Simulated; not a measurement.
Reactions of `[CH3][GeH2][AlH][C]#N`.

Computed with an electronic-structure code on PBE0-D4/def2-TZVP structures; ΔE is electronic, products minus reactants. CCSD(T)/CBS is the MP2 limit (def2-TZVPP, def2-QZVPP) plus CCSD(T) − MP2 in def2-TZVPP, frozen cores. This one scheme is used for every species. Functionals use def2-TZVPP. For Ge outer-core shells are correlated without core-valence functions, which leaves a few kJ/mol of doubt a bond. Scalar relativity is left out up to krypton. One conformer a species, not always the lowest.

```csv
reaction,ωB97M-V (kcal/mol)
`[CH3][GeH2][AlH][C]#N` + CH₃SH → `[CH3][GeH2][SH]` + `[CH3][AlH][C]#N`,-21.1
`[CH3][GeH2][AlH][C]#N` + `[Cl][GeH3]` → `N#[C][AlH][Cl]` + `[CH3][GeH2][GeH3]`,-23.4
`[CH3][GeH2][AlH][C]#N` + `CC=N` → `[CH3][GeH2][CH]=N` + `[CH3][AlH][C]#N`,3.7
`[CH3][GeH2][AlH][C]#N` + `C#CC` → `C#[C][GeH2][CH3]` + `[CH3][AlH][C]#N`,-5.4
`[CH3][GeH2][AlH][C]#N` + `C#COC` → `C#C[O][GeH2][CH3]` + `[CH3][AlH][C]#N`,-28.4
`[CH3][GeH2][AlH][C]#N` + `[CH3][Al]([CH3])[Cl]` → `[CH3][GeH2][AlH][Cl]` + `[CH3][Al]([CH3])[C]#N`,-0.8
`[CH3][GeH2][AlH][C]#N` + CH₃OH → `C[O][GeH2][CH3]` + `N#[C][AlH2]`,-1.6
`[CH3][GeH2][AlH][C]#N` + `BO` → `B[O][GeH2][CH3]` + `N#[C][AlH2]`,-1.4
`[CH3][GeH2][AlH][C]#N` + `C=NC` → `C=[N][GeH2][CH3]` + `[CH3][AlH][C]#N`,-10.5
`[CH3][GeH2][AlH][C]#N` + `[OH][GeH3]` → `[CH3][GeH2][GeH3]` + `N#[C][AlH][OH]`,-31.0
```

(1) Give the CCSD(T)/CBS values in the same order. (An estimate is asked.)

Largest T1 diagnostic: 0.014, for `N#[C][AlH][OH]`.

Results:

(1) The program gave: -20.0, -23.8, 4.3, -5.2, -27.5, -0.6, -0.7, -0.6, -9.7, -30.8 kcal/mol.

Wall-clock times of runs on species here (5 to 12 atoms): PBE0-D4/def2-TZVPP single point (25 runs), 0.35 to 5 s each; PBE0-D4/def2-TZVP vibrational analysis (19 runs), 7.5 s to 3.2 min each. They ran on 2 to 4 threads of various AMD EPYC, Arm Neoverse and Intel Xeon processors (where recorded). Some hosts were shared, and the program was a development build.
